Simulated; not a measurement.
C2H8FNSi, SMILES `C[SiH2]NCF`. Charge 0, multiplicity 1. All single points use the PBE0-D4/def2-TZVP geometry. It is one conformer, not always the lowest.

```xyz
13

C     1.341    1.119   -0.393
Si    0.599   -0.530   -0.843
N    -0.496   -1.030    0.413
C    -1.426   -0.181    1.030
F    -2.527    0.116    0.210
H     0.587    1.910   -0.391
H     1.818    1.087    0.589
H     2.098    1.391   -1.132
H    -0.041   -0.426   -2.185
H     1.631   -1.599   -0.924
H    -0.774   -2.000    0.420
H    -1.841   -0.636    1.933
H    -0.968    0.780    1.273
```

Task: What is the dipole moment at PBE/def2-TZVPP? (Best estimate.)

Result: Computed: 1.69 D, with components (1.26, -0.29, 1.08) D in this frame, pointing from negative to positive charge.

Task: And with r2SCAN, B3LYP, ωB97M-V? (Best estimate.)

Result: the program gave: r2SCAN 1.74 D, B3LYP 1.76 D, ωB97M-V 1.74 D.

Task: Give the Mulliken charges with PBE, r2SCAN, B3LYP in def2-TZVPP. (Estimate.)

Result: Computed: 
```tsv
atom	PBE	r2SCAN	B3LYP
C1	-0.39	-0.32	-0.40
Si2	0.32	0.43	0.42
N3	-0.25	-0.34	-0.30
C4	0.05	0.21	0.10
F5	-0.22	-0.26	-0.26
H6	0.11	0.08	0.11
H7	0.11	0.08	0.11
H8	0.11	0.08	0.11
H9	-0.08	-0.09	-0.09
H10	-0.07	-0.09	-0.09
H11	0.13	0.14	0.12
H12	0.09	0.05	0.10
H13	0.08	0.05	0.09
```

B3LYP here is the variant with VWN-RPA as its local correlation; programs differ in this.

Wall-clock times of runs on this molecule (13 atoms): PBE0-D4/def2-TZVPP single point, 3.6 s; wB97M-V/def2-TZVPP single point, 14 s; PBE0-D4/def2-TZVP relaxation, 48 s. They ran on 4 threads of Arm Neoverse V1. The hosts were shared with other jobs. The program was a development build.
